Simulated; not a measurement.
Dynamic dipole polarisability and lines of the rutherfordium ion Rf3+, [Rn] 5f14 7s1. Calculated with a radial shooting solver on a logarithmic mesh with Libxc functionals: scalar-relativistic Kohn-Sham, LB94 model potential, spin-polarised, spherical densities, finite nucleus; open shells are filled with parallel spins first (spin-orbit coupling, left out, can overturn this in heavy ions); Fermi nuclear charge, rms radius of each element as measured or else 0.836 A^(1/3) + 0.57 fm. Time-dependent linear response with the Hartree and adiabatic LDA kernel, continuum included through the Sternheimer equations, no spin-orbit coupling, so fine structure and intercombination lines are absent. Lines are the poles of the dipole polarisability below minus the highest occupied eigenvalue, found on a grid refined at the orbital gaps; the lowest seven at most are given, and weak or close lines can be missed. The first line takes the name of the lowest orbital gap if no other gap lies below it; otherwise a line is named after a gap within 0.6 % of it, if that gap stands alone.

photon energy (eV),alpha (bohr^3)
0,13.47
0.564,13.50
3.951,15.32
7.337,25.91
10.723,-32.57
14.110,-2.381
17.496,2.586
20.882,8.629
24.269,1.275
27.655,4.132
31.041,6.323

Lines (eV, oscillator strength): 9.641 (128.6 nm, 7s-7p), f = 1.12; 19.302 (64.23 nm, unassigned), f = 0.0239; 20.728 (59.81 nm, unassigned), f = 0.00432; 21.814 (56.84 nm, unassigned), f = 0.370. Higher lines, where found, are left out when the end of the mesh affects them. Those listed give 71 % of the static polarisability (sum of f/w^2). Orbital energy gaps for comparison: 7s-7p 9.627 eV; 5f-6d down 19.483 eV; 5f-6d 20.444 eV; 7s-8p 20.966 eV; 7s-9p 25.845 eV. At laser wavelengths: 1550 nm 13.54, 1064 nm 13.61, 780 nm 13.73, 532 nm 14.04, 355 nm 14.86, 266 nm 16.26, 193 nm 20.72 bohr^3.

Run time: the run behind this needed 36 s of wall time on one thread (processor not recorded).
